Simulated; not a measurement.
`[CH3][SnH][C]#N` radical. Total charge 0; spin multiplicity 2. Sn takes the def2 core potential.

```tsv
atom	x (Å)	y (Å)	z (Å)
C1	0.8556	0.1985	1.0185
Sn2	-0.2973	0.8433	-0.6730
C3	-1.7316	-0.6976	-0.9818
N4	-2.5621	-1.4892	-1.1092
H5	0.2018	0.0915	1.8822
H6	1.6372	0.9258	1.2318
H7	1.3010	-0.7665	0.7717
H8	0.5954	0.8942	-2.1402
```

What are the harmonic wavenumbers in cm⁻¹ at PBE0-D4/def2-TZVP (finite differences of forces, unscaled)? (Best estimate.)

Computed: 78, 97, 216, 274, 400, 435, 519, 553, 758, 788, 1205, 1438, 1448, 1879, 2293, 3070, 3170, 3187.

Is this a minimum?

Yes, all 18 modes are real.

Give the ideal-gas thermochemistry at 298.15 K and 1 bar (rigid rotor, harmonic oscillator; point group C1, symmetry number 1).

Zero-point energy 130.4 kJ/mol; H(298) − E = 150.1 kJ/mol; entropy 349.2 J/(mol·K), of which translation 172.2, rotation 110.6, vibration 60.7, electronic 5.8; G(298) − E = 45.9 kJ/mol. Modes under 100 cm⁻¹ are hindered rotations or soft bends, so the harmonic entropy is rough.

And at 400, 500, 600, 800 and 1000 K?


```
T (K)  H − E (kJ/mol)  S (J/mol/K)  G − E (kJ/mol)
  400           160.2        378.5             8.8
  500           171.3        403.2           -30.3
  600           183.2        424.9           -71.7
  800           209.2        462.1          -160.5
 1000           237.4        493.5          -256.2
```

Rotational constants (cm⁻¹)?

0.278, 0.08506, 0.067.

Wall times of runs on this molecule (8 atoms): PBE0-D4/def2-TZVP relaxation, 18 s; PBE0-D4/def2-TZVP vibrational analysis, 76 s. They ran on 4 threads of Intel Xeon at 2.8 GHz. The hosts were shared, and the program was a development build.
